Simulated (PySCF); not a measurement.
## Unknown compound

The spectra below were simulated for a compound C$_{6}$H$_{6}$NO$_{2}$P.

1H NMR (600 MHz, computed): δ 10.78 (m, 1H), 10.52 (m, 1H), 10.35 (m, 1H), 4.35 (s, 3H).

13C{1H} NMR (computed): δ 197.9 (CH), 191.8 (CH), 176.4 (CH), 170.8 (C), 122.3 (C), 56.2 (CH3).

- σ from GIAO-PBE0/pcSseg-1
- GFN2-xTB geometry
- run in PySCF 2.14.0 with density-fitted response routines
- non-relativistic Hamiltonian, one averaged value for each set of equivalent atoms, one computed conformer, gas phase

Shifts are taken against calculated references (same method and geometry level): 1H (σ = 31.72 ppm) and 13C (σ = 186.93 ppm) vs TMS.

Which of these isomers gave the spectra?
A. COC(=O)c1cncpc1
B. COc1nccpc1C=O
C. COc1ncpcc1C=O
D. COC(=O)c1ccpcn1
E. COC(=O)c1cnccp1

Answers

C. 

- 6 carbon signals for 6 carbons: no two carbons are equivalent.
- Carbon types of the structure: 2 × C, 3 × CH, 1 × CH3, which accounts for all hydrogens.
- δC 197.9: aromatic CH next to a ring nitrogen; the adjacent pyridine-type nitrogen withdraws density from it.
- δC 191.8: aldehyde carbonyl carbon; low-lying n→π* states of the double bond to the heteroatom give a large paramagnetic term (-251 ppm).
- δH 10.78: hydrogen on an aldehyde carbonyl carbon; deshielded by the polar, anisotropic C=O bond.
- δH 10.52: hydrogen on an aromatic CH next to a ring nitrogen; ring current plus the neighbouring ring nitrogen.
- δH 10.35: hydrogen on an aromatic CH; ring current plus the deshielding of an ortho carbonyl group.

The others: COc1nccpc1C=O has carbons computed at 193.9, 172.0, 159.0, 152.0, 151.0, 55.8; COC(=O)c1ccpcn1 has carbons computed at 190.6, 177.0, 174.7, 149.1, 129.3, 54.5; COC(=O)c1cnccp1 has carbons computed at 172.4, 160.5, 159.0, 158.6, 157.6, 53.6; COC(=O)c1cncpc1 has carbons computed at 196.4, 178.8, 172.5, 153.5, 126.7, 54.5.

Splittings by 31P in the carbon and heteronuclear signals aren't shown, as no couplings were computed. Shifts are as computed. Against solution values, carbons near 30 ppm lie about +3 ppm off and those near 130 ppm about +5 ppm. Of 1211 compounds with measured shifts, 218 miss one by over three times the rms of a fit or turn the order of signals round; such compounds aren't used in these exercises. Multiplicities follow the n + 1 count of equivalent neighbours, as no J values were calculated; m marks all less simple cases, F and P coupling included.

Run times: 5 timed runs behind this (PBE0/pcSseg-1 NMR shielding; inputs of 16 atoms) needed 35 s to 2.1 min of wall time each (median 1.8 min), on one thread of Arm Neoverse N1 or Arm Neoverse V1 (where recorded). Some hosts were shared, so the times are rough.
